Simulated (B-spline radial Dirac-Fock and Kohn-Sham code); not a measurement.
## Internal conversion coefficients of Ds at 502 keV

Z = 110 (darmstadtium), transition energy 502 keV. These are calculated numbers from a radial atomic solver; the model is a Dirac-Hartree-Slater potential of the neutral atom with a Latter tail (no hole, which puts coefficients of high multipoles low close above an edge), finite nucleus with surface currents. Subshells that would emit electrons below 1 keV are left out.

Input of the calculation (task.json; shells as n, l, electrons):

```json
{"items": [{
  "Z": 110,
  "q": 0,
  "cfg": [[1, 0, 2], [2, 0, 2], [2, 1, 6], [3, 0, 2], [3, 1, 6], [3, 2, 10], [4, 0, 2], [4, 1, 6], [4, 2, 10], [4, 3, 14], [5, 0, 2], [5, 1, 6], [5, 2, 10], [5, 3, 14], [6, 0, 2], [6, 1, 6], [6, 2, 9], [7, 0, 1]],
  "A": 282,
  "rrms": 6.0522,
  "do": "conversion",
  "gamma": [502.0],
  "edges": {"K": 182831.49, "L1": 36919.23, "L2": 36007.07, "L3": 26136.89, "M1": 9867.84, "M2": 9409.09, "M3": 7027.57, "M4": 6290.0, "M5": 5872.09, "N1": 2797.41, "N2": 2570.95, "N3": 1894.56, "N4": 1536.23, "N5": 1424.23, "N6": 952.15, "N7": 919.2, "O1": 712.44, "O2": 611.33, "O3": 419.72, "O4": 270.55, "O5": 242.9, "O6": 67.62, "O7": 61.94, "P1": 124.17, "P2": 88.43}
}]}
```

Run with: `python xray2_run.py task.json out`

| subshell | electron energy (keV) | E1 | E2 | E5 | M2 | M5 |
| --- | --- | --- | --- | --- | --- | --- |
| K | 319.17 | 0.0178 | 0.0577 | 0.469 | 1.70 | 5.72 |
| L1 | 465.08 | 0.00284 | 0.0198 | 0.986 | 0.531 | 7.34 |
| L2 | 465.99 | 0.00107 | 0.0421 | 4.42 | 0.119 | 3.08 |
| L3 | 475.86 | 0.000332 | 0.00629 | 0.395 | 0.0210 | 6.81 |
| M1 | 492.13 | 0.000685 | 0.00536 | 0.341 | 0.140 | 2.42 |
| M2 | 492.59 | 0.000282 | 0.0120 | 1.45 | 0.0349 | 1.04 |
| M3 | 494.97 | 9.60e-05 | 0.00197 | 0.135 | 0.00671 | 2.53 |
| M4 | 495.71 | 2.84e-06 | 3.83e-05 | 0.0526 | 0.000151 | 0.0890 |
| M5 | 496.13 | 2.90e-06 | 1.13e-05 | 0.0126 | 7.40e-06 | 0.0755 |
| total |  | 0.0235 | 0.153 | 9.11 | 2.63 | 31.7 |

Question: For a pure M2 transition, what fraction of decays emits a photon?

Answer: 1/(1 + α) = 0.275 with the total α = 2.63; the total includes the outer subshells that are not listed.
